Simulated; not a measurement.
Ni IV, configuration [Ar] 3d7.

Calculated with a radial shooting solver on a logarithmic mesh with Libxc functionals: scalar-relativistic Kohn-Sham, PBE, spin-polarised, spherical densities, finite nucleus; open shells are filled with parallel spins first; Fermi nuclear charge, rms radius 3.7757 fm.

Energy parts (eV):
| part | energy |
|---|---|
| total | -41314.192 |
| kinetic | 41890.358 |
| electron-nucleus | -98177.822 |
| Hartree | 16668.061 |
| exchange-correlation | -1694.790 |

Orbitals (lengths in bohr, moments of r in powers of bohr; <r^-3> diverges for s and p1/2):
orbital  occ.  eigenvalue (eV)       <r^4>  <r^-3>   <1/r>
1s down     1        -8252.161  0.00003983       -   28.09
1s up       1        -8252.154  0.00003984       -   28.09
2s up       1        -1022.790    0.008746       -   6.067
2s down     1        -1020.973    0.008700       -   6.074
2p up       3        -885.4157    0.006579   623.4   5.954
2p down     3        -884.0498    0.006533   624.9   5.960
3s up       1        -152.1186      0.6232       -   1.932
3s down     1        -148.4368      0.6331       -   1.925
3p up       3        -112.2184      0.8304   81.32   1.791
3p down     3        -108.6053      0.8535   80.30   1.782
3d up       5         -48.5131       2.279   7.926   1.466
3d down     2         -45.0831       2.601   7.692   1.442
4s up       0         -33.9433       37.78       -  0.6243
4s down     0         -32.8331       40.34       -  0.6119
4p up       0         -25.8168       67.30   8.462  0.5376
4p down     0         -24.9327       72.82   7.988  0.5258

The highest occupied level is 3d down at -45.083 eV. The electron density at the nucleus is 1.978e+04 e/bohr^3 (large components only).

Cost: the calculation behind this took 0.22 s (wall time) on one thread (processor not recorded).
